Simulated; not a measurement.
Program: an electronic-structure code.

Input file:

```yaml
crystal:
  lattice:
    - [7.398, 0.0, 0.0]
    - [-3.699, 6.406856, 0.0]
    - [0.0, 0.0, 13.0]
  atoms:
    - { symbol: C, position: [0.00345135, -0.00120715, 0.06106715] }
    - { symbol: C, position: [0.22410076, 0.11024856, 0.06104113] }
    - { symbol: C, position: [0.00341117, 0.3321286, 0.06102224] }
    - { symbol: C, position: [0.22407816, 0.44357739, 0.06098372] }
    - { symbol: C, position: [0.00343588, 0.66547433, 0.06100622] }
    - { symbol: C, position: [0.22409672, 0.7769666, 0.06102182] }
    - { symbol: C, position: [0.33676913, -0.00120212, 0.06103119] }
    - { symbol: C, position: [0.55744695, 0.11029263, 0.06110524] }
    - { symbol: C, position: [0.33677009, 0.33210976, 0.06096563] }
    - { symbol: C, position: [0.55745753, 0.44360906, 0.06089564] }
    - { symbol: C, position: [0.33675196, 0.66547892, 0.06110187] }
    - { symbol: C, position: [0.55750363, 0.77697633, 0.06112258] }
    - { symbol: C, position: [0.67013114, -0.00114988, 0.06117439] }
    - { symbol: C, position: [0.89080397, 0.11029525, 0.0611047] }
    - { symbol: C, position: [0.67010018, 0.33212725, 0.0610408] }
    - { symbol: C, position: [0.8907666, 0.44361053, 0.06106085] }
    - { symbol: C, position: [0.67015323, 0.66547645, 0.06088568] }
    - { symbol: C, position: [0.89079788, 0.77695445, 0.06095921] }
    - { symbol: Zr, position: [0.39755702, 0.59051145, 0.4027002] }
    - { symbol: Cl, position: [0.36401058, 0.86737223, 0.3435621] }
    - { symbol: Cl, position: [0.12178932, 0.27886809, 0.343989] }
    - { symbol: Cl, position: [0.70994534, 0.62514296, 0.3460868] }
    - { symbol: Cl, position: [0.39484791, 0.59038532, 0.58063603] }
basis:
  ecutwfc: 420.0
kpoints:
  mp_grid: { grid: [2, 2, 1] }
hamiltonian:
  xc: pbesol
  pseudopotentials: { kind: paw, paw: { folder: soft_1 } }
scf:
  occupations: { method: gaussian, width: 0.02 }
  lower_state_search: "off"
  max_iter: 2
neb:
  images: 3
  f_tol: 0.05
  max_iterations: 8
  order_check: false
  final_atoms:
    - { symbol: C, position: [-0.00686721, 0.00616546, 0.04603978] }
    - { symbol: C, position: [0.21622187, 0.1161478, 0.04599352] }
    - { symbol: C, position: [-0.00692044, 0.33946548, 0.04606642] }
    - { symbol: C, position: [0.2161993, 0.44949854, 0.04612661] }
    - { symbol: C, position: [-0.00688191, 0.67281095, 0.0460033] }
    - { symbol: C, position: [0.21621129, 0.78283291, 0.04598052] }
    - { symbol: C, position: [0.32642694, 0.00613926, 0.04600061] }
    - { symbol: C, position: [0.54955397, 0.11612588, 0.04615945] }
    - { symbol: C, position: [0.3263715, 0.33945469, 0.04621011] }
    - { symbol: C, position: [0.54956066, 0.44950938, 0.04641135] }
    - { symbol: C, position: [0.32643654, 0.67284726, 0.04602968] }
    - { symbol: C, position: [0.54955706, 0.7828616, 0.04598986] }
    - { symbol: C, position: [0.65978837, 0.00615233, 0.04608201] }
    - { symbol: C, position: [0.88289649, 0.1161473, 0.0461094] }
    - { symbol: C, position: [0.65981035, 0.33946269, 0.04627769] }
    - { symbol: C, position: [0.88291389, 0.4494872, 0.04603188] }
    - { symbol: C, position: [0.65980556, 0.67290045, 0.04616568] }
    - { symbol: C, position: [0.88293615, 0.78283966, 0.04608821] }
    - { symbol: Zr, position: [0.54168198, 0.46118036, 0.38466831] }
    - { symbol: Cl, position: [0.48273318, 0.72484054, 0.3294292] }
    - { symbol: Cl, position: [0.27748916, 0.14158299, 0.32656522] }
    - { symbol: Cl, position: [0.86157559, 0.52060889, 0.32483997] }
    - { symbol: Cl, position: [0.54493574, 0.45855169, 0.5626028] }
```

Run as:

```bash
$ dft run input.yaml --threads 2 --pin off --max-ram 5120MiB --backend cpu --events-out ev --progress --plain --runs-dir out
```

**Question.** What happens when this is run?

**Answer.** The run did not converge.

```
[...]
Error: did not converge after 2 iterations: dr2 = 4.98e0 (threshold 1.00e-7), under the density mixer `msr1`, which `scf.mixing.algorithm: auto` chose by the deck's other keys (type `scf.mixing.algorithm: msr1` to keep it); raise `scf.max_iter`, which need not help a stalled SCF, or adjust the mixing (`scf.mixing`) or, under a smearing, its width (`scf.occupations.width`, in either direction: another width is another result); this run sums exchange and correlation on more points than the dense …
```

The run behind this (23 atoms in its input, 2 SCF iterations) lasted 6.1 s of wall time on 2 threads of Intel Xeon at 2.5 GHz (Skylake/Cascade Lake), with a peak memory of 0.92 GiB. The host was shared with other jobs. The program was a development build.
